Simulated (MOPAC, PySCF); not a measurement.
C2H5NSi, SMILES `NC#C[SiH3]`, neutral singlet in the gas phase. 

Cartesian coordinates (Å):
```xyz
9

N     -2.4113    -0.3379    -0.1587
C     -1.0875    -0.1551    -0.0734
C      0.1177    -0.0319    -0.0273
Si     1.9136     0.1567     0.0449
H     -2.9287     0.3543    -0.6798
H     -2.8795    -0.6379     0.6835
H      2.6063    -0.8950    -0.7365
H      2.2998     1.4773    -0.5044
H      2.3695     0.0695     1.4518
```
Charge 0, multiplicity 1.

All levels are single points at this geometry (B3LYP-D3(BJ)/def2-TZVP); Pople sets use spherical d functions. Orbital energies aren't observables, and empty levels follow the basis.

| level | HOMO (eV) | LUMO (eV) | gap (eV) | dipole (D) | vertical IE, Delta-SCF (eV) |
|---|---|---|---|---|---|
| M06-2X/def2-TZVP in PySCF | -7.82 | 1.12 | 8.94 | 2.71 | 8.97 |
| B3LYP/3-21G in PySCF | -5.87 | 0.72 | 6.58 | 2.94 | – |
| M06-2X/6-31G* in PySCF | -7.48 | 1.55 | 9.03 | 2.79 | – |
| PBE/6-31G* in PySCF | -5.05 | -0.30 | 4.74 | 3.07 | 8.35 |
| SVWN5/6-31G* in PySCF | -5.15 | -0.45 | 4.70 | 3.07 | 8.50 |
| AM1 in MOPAC | -9.17 | 1.27 | 10.44 | 1.92 | – |
